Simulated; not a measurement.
Computed with an electronic-structure code on PBE0-D4/def2-TZVP structures; ΔE is electronic, products minus reactants. CCSD(T)/CBS is the MP2 limit (def2-TZVPP, def2-QZVPP) plus CCSD(T) − MP2 in def2-TZVPP, frozen cores. Functionals use def2-TZVPP. B3LYP here is the variant with VWN-RPA as its local correlation; programs differ in this. def2 core potentials past Kr. For Br, In outer-core shells are correlated without core-valence functions, which leaves a few kJ/mol of doubt a bond. Scalar relativity is left out up to krypton. One conformer a species, not always the lowest. Close contacts that the SMILES don't draw, and that count in the energies: H···B 1.49 Å in `BrB1BC1`.

Reaction (redistribution): `C[O][In]([OH])[OH]` + `BrB1BC1` → `C[O][In]([OH])[Br]` + `OB1BC1`

CCSD(T)/CBS gives -1.58 eV.

Task: Another level gave -1.72 eV. Which?
A. PBE-D4/def2-TZVPP
B. B3LYP/def2-TZVPP
C. CCSD/def2-TZVPP
D. MP2/def2-TZVPP

Result: B. B3LYP -1.72, PBE-D4 -1.57, CCSD/def2-TZVPP -1.65, MP2/def2-TZVPP -1.50 eV.

Largest T1 diagnostic among the species: 0.017.

From PBE to PBE0 (25 % exact exchange), in def2-TZVPP and without D4, ΔE moves by −0.10 eV. In def2-TZVPP, CCSD(T) changes the Hartree–Fock value by +0.42 eV (the triples alone add +0.06 eV) and MP2 changes it by +0.52 eV.

CCSD(T)/CBS has its own doubt, a few kJ/mol and more with outer-core shells, so smaller differences from it don't rank the levels.

Wall times of runs on species here (7 to 10 atoms): PBE-D4/def2-TZVPP single point (4 runs), 1.7 to 4 s each; PBE0-D4/def2-TZVP vibrational analysis (2 runs), 60 s to 2.1 min each. They ran on 2 threads of various AMD EPYC and Arm Neoverse processors. The hosts were shared, so the times are rough. The program was a development build.
